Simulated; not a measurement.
C2H4FNOSi, SMILES O=C=N[SiH2]CF.

Coordinates come from a B3LYP-D3(BJ)/def2-SVP optimisation. The structure was generated by enumeration, and PubChem lists no compound with its InChIKey, so it may never have been made. One conformer was computed; it need not be the lowest.

Two levels are set side by side: PBE/def2-SVPD and CAM-B3LYP/def2-SVPD. Energy differences of separate SCF runs at the same geometry; the states with an electron removed or added have multiplicity 2 and 2. Differences are taken from unrounded values.

```csv
quantity,CAM-B3LYP
vertical ionisation energy (eV),10.83
vertical singlet–triplet gap (eV),6.69
```

Task: What does PBE give, and how far is it from CAM-B3LYP? (Estimate from the structure and the level; the computed values follow.)

Result: 
| quantity | PBE | PBE minus CAM-B3LYP |
|---|---|---|
| vertical ionisation energy (eV) | 10.04 | -0.79 |
| vertical singlet–triplet gap (eV) | 6.15 | -0.53 |
